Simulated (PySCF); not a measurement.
How methods differ on the ionisation energy of Fm⁹⁸⁺

Fm⁹⁸⁺ 1s2 → Fm⁹⁹⁺ 1s1 [1s1/2^1, M_J = 1/2], as a difference of total energies. All numbers are calculated (PySCF 2.14, the two-component X2C-1e Hamiltonian, in an even-tempered Gaussian basis (14 s from 440 bohr⁻², ratio 2.4; 12 p from 580 bohr⁻², ratio 2.4; 3 d from 1800 bohr⁻², ratio 2.6; 3 f from 2700 bohr⁻², ratio 2.6)). Correlated levels: nothing frozen; the 20 highest virtual spinors dropped. "Screened" scales the spin-orbit matrix elements by Boettger's factors to mimic the two-electron term; Breit and QED terms are absent.

| method | ionisation energy (eV) |
| --- | --- |
| GHF (screened spin-orbit) | 158702.2 |
| GMP2 (screened spin-orbit) | 158705.3 |
| GHF (bare spin-orbit) | 158702.2 |
| GMP2 (bare spin-orbit) | 158705.3 |

Q: How much does correlation contribute at GMP2 (bare spin-orbit)?

A: 158705.3 − (158702.2) = 3.1 eV, measured against GHF (bare spin-orbit).

For this ion Breit and QED terms and the two-electron picture change, all absent here, outweigh the correlation shift from GHF to GMP2.

For comparison: 158171 ± 6 eV (theoretical estimate listed by NIST; NIST Atomic Spectra Database, ionization energies).
